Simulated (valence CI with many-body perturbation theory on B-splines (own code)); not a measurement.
# Energy levels of Hs⁸⁷⁺

Calculated by relativistic CI+MBPT: three valence electrons over a frozen Dirac-Fock core [Ar], a basis of 7 s, 7 p, 8 d, 6 f, 4 g, 1 h functions for each j, with the one-electron correlation potential Σ1 (screened to all orders), the two-electron term Σ2, the three-electron term Σ3, Breit, model QED; selected single and double excitations, second order for the rest, scaled by the run's own slope (own B-spline code, finite nucleus).

No measured spectrum was set against this ion. As an estimate, large intervals hold to a few tenths of a per cent, small ones and those within an open d or f shell to about a per cent. Excitations out of the core, of the other parity, are not computed and may begin above about 389 eV (a cautious bound); beyond it only levels of the ground parity were kept, without lifetimes. Only levels of the ground parity were solved; by the run's estimate the other parity begins above the list, which can be wrong where configurations are misplaced.

Levels 1 to 7 of 7, with energies above the lowest level, (3d3/2^3) J=3/2. "Leading %" is the weight of the configuration and term that name the level; weights of strongly mixed levels are sums over their largest components and can fall short. In the jj column 3d3/2^4 stands for four electrons in 3d with j = 3/2.

```json
{"No.": "1", "Configuration": "3d3", "Term": "2D", "J": "3/2", "E (eV)": "0.00", "Leading %": "44", "Leading jj": "3d3/2^3 (100 %)"}
{"No.": "2", "Configuration": "3d3", "Term": "4F", "J": "5/2", "E (eV)": "417.82", "Leading %": "76", "Leading jj": "3d3/2^2 3d5/2 (100 %)"}
{"No.": "3", "Configuration": "3d3", "Term": "4P", "J": "3/2", "E (eV)": "427.43", "Leading %": "38", "Leading jj": "3d3/2^2 3d5/2 (100 %)"}
{"No.": "4", "Configuration": "3d3", "Term": "2H", "J": "9/2", "E (eV)": "429.62", "Leading %": "51", "Leading jj": "3d3/2^2 3d5/2 (100 %)"}
{"No.": "5", "Configuration": "3d3", "Term": "2G", "J": "7/2", "E (eV)": "432.77", "Leading %": "51", "Leading jj": "3d3/2^2 3d5/2 (100 %)"}
{"No.": "6", "Configuration": "3d3", "Term": "4P", "J": "1/2", "E (eV)": "435.91", "Leading %": "55", "Leading jj": "3d3/2^2 3d5/2 (100 %)"}
{"No.": "7", "Configuration": "3d3", "Term": "2D", "J": "5/2", "E (eV)": "477.65", "Leading %": "55", "Leading jj": "3d3/2^2 3d5/2 (100 %)"}
```

The ionisation energy to 3d2 3F_2 of the next ion comes out as 13127 eV (NIST: 13130 ± 250 eV (theoretical)). All 7 levels together are meant to be complete up to 389.01 eV.

Run time: the run behind this needed 12 s (wall time) on one thread of Intel Xeon at 2.3 GHz. The host was shared, so the time is rough.
